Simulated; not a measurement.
Reactions of CH$_{7}$FGeSi, SMILES `[CH3][GeH]([F])[SiH3]`.

Calculated with an electronic-structure code (gas phase, PBE0-D4/def2-TZVP geometries, no zero-point term in ΔE). CCSD(T)/CBS adds triple-zeta CCSD(T) − MP2 to the extrapolated MP2 energy (def2 sets, frozen cores). This one scheme is used for every species, atoms too. Open shells (•) are unrestricted, without spin–orbit coupling. Spin–orbit coupling would lower the free atoms: a little for F. Elements past krypton have def2 core potentials. For Ge, In outer-core shells are correlated without core-valence functions, so the limit isn't a true one: a few kJ/mol of doubt a bond, and 10 to 20 or more in all where bonds break to atoms. Scalar relativity is left out up to krypton. One conformer a species, not always the lowest.

(1) Order these by ΔE at CCSD(T)/CBS, lowest first. (Estimate.)
A. `[CH3][GeH]([F])[SiH3]` + `C=C=CCF` → `[CH3][GeH]([F])[CH2]F` + `C=C=C[SiH3]`
B. `[CH3][GeH]([F])[SiH3]` + `BN(C)[SiH2]C` → `C[SiH2]N(C)[SiH3]` + `[BH2][GeH]([CH3])[F]`
C. `[CH3][GeH]([F])[SiH3]` + `CO[SiH2][S][GeH3]` → `CO[SiH2]S[SiH3]` + `[CH3][GeH]([F])[GeH3]`
D. `[CH3][GeH]([F])[SiH3]` + `CC[O][Al]([F])[F]` → `CC[O][GeH]([CH3])[F]` + `[F][Al]([F])[SiH3]`
E. `[CH3][GeH]([F])[SiH3]` + `N[SiH](Cl)Cl` → `[SiH3]N[SiH](Cl)Cl` + `[CH3][GeH2][F]`
F. `[CH3][GeH]([F])[SiH3]` + `Cl[B](Cl)[GeH3]` → `[SiH3][GeH2][B](Cl)Cl` + `[CH3][GeH2][F]`
G. `[CH3][GeH]([F])[SiH3]` + `[OH][In]([OH])[SH]` → `[OH][In]([SH])[O][SiH3]` + `[CH3][GeH2][F]`
H. `[CH3][GeH]([F])[SiH3]` → F• + `[CH3][GeH][SiH3]`•

Largest T1 diagnostic: 0.016, for `[OH][In]([OH])[SH]`.

Results:

(1) G (-0.97 eV), E (-0.44 eV), C (-0.32 eV), F (-0.13 eV), A (-0.01 eV), D (+0.77 eV), B (+1.24 eV), H (+5.63 eV).

Wall times of runs on species here (7 to 16 atoms): PBE0-D4/def2-TZVP relaxation (21 runs), 6.5 to 73 s each on 2 to 4 threads, plus one NVIDIA H100 GPU for 5 of the runs; PBE0-D4/def2-TZVP vibrational analysis (15 runs), 66 s to 3.7 min each on 2 to 4 threads, plus one NVIDIA H100 GPU for one of the runs. They ran on various AMD EPYC, Arm Neoverse and Intel Xeon processors (where recorded). Some hosts and some GPUs were shared, and the program was a development build.
